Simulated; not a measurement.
All-electron atom: Cf4+ in [Rn] 5f8 (the NIST ground configuration). Calculated with a radial shooting solver on a logarithmic mesh with Libxc functionals: Dirac Kohn-Sham, XLYP, spin-unpolarised, spherical densities, point nucleus; open shells fill j = l - 1/2 first.

Radial electron density D(r) = 4 pi r^2 rho(r):

| r (bohr) | D(r) (e/bohr) |
|---|---|
| 0.0006945 | 21.30 |
| 0.0008085 | 25.74 |
| 0.0009412 | 31.00 |
| 0.001096 | 37.17 |
| 0.001276 | 44.35 |
| 0.001485 | 52.60 |
| 0.001715 | 61.45 |
| 0.001997 | 71.85 |
| 0.002324 | 83.25 |
| 0.002706 | 95.46 |
| 0.00315 | 108.1 |
| 0.003667 | 120.8 |
| 0.004269 | 132.7 |
| 0.00497 | 143.3 |
| 0.005786 | 151.5 |
| 0.006736 | 156.7 |
| 0.007841 | 158.3 |
| 0.009129 | 156.2 |
| 0.01063 | 151.1 |
| 0.01237 | 144.6 |
| 0.0144 | 139.1 |
| 0.01677 | 137.1 |
| 0.01936 | 140.7 |
| 0.02254 | 150.8 |
| 0.02624 | 165.9 |
| 0.03055 | 181.4 |
| 0.03557 | 191.4 |
| 0.04141 | 191.3 |
| 0.0482 | 180.7 |
| 0.05612 | 165.9 |
| 0.06533 | 156.9 |
| 0.07605 | 161.2 |
| 0.08854 | 176.4 |
| 0.1031 | 189.1 |
| 0.12 | 184.6 |
| 0.1397 | 160.7 |
| 0.1626 | 133.0 |
| 0.1893 | 121.6 |
| 0.2186 | 129.4 |
| 0.2545 | 140.5 |
| 0.2963 | 133.4 |
| 0.345 | 105.5 |
| 0.4016 | 73.62 |
| 0.4675 | 54.48 |
| 0.5443 | 49.00 |
| 0.6336 | 46.96 |
| 0.7376 | 41.06 |
| 0.8587 | 32.20 |
| 0.9997 | 24.15 |
| 1.164 | 18.28 |
| 1.355 | 13.67 |
| 1.577 | 9.430 |
| 1.836 | 5.644 |
| 2.138 | 2.822 |
| 2.469 | 1.211 |
| 2.874 | 0.3974 |
| 3.346 | 0.1009 |
| 3.895 | 0.01844 |
| 4.534 | 0.002286 |
| 5.279 | 0.0001874 |

D(r) has 4 maxima, at r = 0.00772, 0.0382, 0.108, 0.263 bohr, and minima at 0.0165, 0.0675, 0.189 bohr, inside which lie 2.11, 10.82, 30.25 electrons.

Run time: the calculation behind this took 0.3 s of wall time on one thread (processor not recorded).
